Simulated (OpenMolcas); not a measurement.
Pa4+ among 6 point charges of -1.5 e arranged as an octahedron (Oh).

```json
{
 "Program": "OpenMolcas 26.06",
 "Method": "CASSCF",
 "Basis": "ANO-RCC-VDZP [8s7p5d3f1g]",
 "Scalar Hamiltonian": "DKH2, point nucleus",
 "Active space": "1 electron in 7 orbitals (5f)",
 "State averaging": "2S+1 = 2 odd, 7 roots",
 "Spin-orbit coupling": "state interaction with AMFI integrals over the reference wave functions"
}
```

All point charges move together. At R = 2.32 Å the width of the lowest J multiplet is 1738 cm-1, and at R = 2.7 Å it is 826 cm-1.

Question: A third run gives 1416 cm-1. What distance was it run at?

Answer: With a power law R^-n the two known points give n = -ln(826 / 1738) / ln(2.7 / 2.32) = 4.90. Then R = 2.32 × (1738 / 1416)^(1/4.90) = 2.419 Å. The run was at 2.42 Å, so the estimate is off by -0.001 Å.

Point charges carry no covalency, so the field is a model and not that of real ligands. No measured value stands beside these numbers.

Time and hardware: 3 timed runs behind this took 1.5 to 2.4 s of wall time each, on one thread of Arm Neoverse V1 or Arm Neoverse V2 (where recorded). Launch command: `OMP_NUM_THREADS=1 MOLCAS_MEM=2252 MOLCAS_PROJECT=a pymolcas a.inp > a.log`. Some hosts were shared with other jobs, which can slow a run.
